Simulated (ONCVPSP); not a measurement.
Building the ONCV potential for Ac (Z = 89) (LDA (Perdew-Wang 92), scalar-relativistic).

* Element: actinium (Ac)
* Generator: ONCVPSP 4.0.1
* Type: optimised norm-conserving Vanderbilt (ONCV)
* Functional: LDA (Perdew-Wang 92)
* Relativity: scalar-relativistic
* Frozen core: [Xe] 4f14 5d10
* Valence charge: 11
* Reference configuration: 6s2 6p6 6d1 7s1 7p1
* Partial waves: 6s+7s: rc 2.95 bohr, ncon 3, nbas 7, qcut 3.9 1/bohr, 3 projectors, debl 2.5 Ha; 6p+7p: rc 3.45 bohr, ncon 4, nbas 9, qcut 4 1/bohr, 2 projectors; 6d: rc 4.00 bohr, ncon 4, nbas 9, qcut 3.7 1/bohr, 2 projectors, debl 1.5 Ha; f scattering state at 0.46 Ha: rc 3.85 bohr, ncon 3, nbas 7, qcut 3.4 1/bohr, 2 projectors, debl 2.9 Ha
* Local potential: polynomial inside 2.15 bohr (lpopt 5, dvloc0 0 Ha)
* Core correction: Teter function, fcfact 2, rcfact 1.4

In the f channel the program set the typed energies aside and used -0.049, 2.851 Ha.

Calculated quality:

```
Cutoffs needed             : 4.5 Ha and 6.2 Ha (the cutoffs (Ha) at which the residual kinetic energy of the hardest occupied pseudo-wave falls to 1 and 0.1 mHa per electron) The cutoffs count occupied waves only; projector 2 of the f channel, the hardest unoccupied one, needs 15 Ha at the loose tolerance.
Ghost test                 : no bound ghost flagged; GHOST(+) flagged for s at 115.4 eV
Largest excitation error   : -8.3 meV (all-electron minus pseudo) for 6s2 6p6 6d1 7s0 7p0, out of 4 test configurations
rms error of d²Exc/dni dnj : 4.54 mHa without and 1.73 mHa with the model core
```

Generation and tests took about 9.4 s on one core of a shared server CPU.
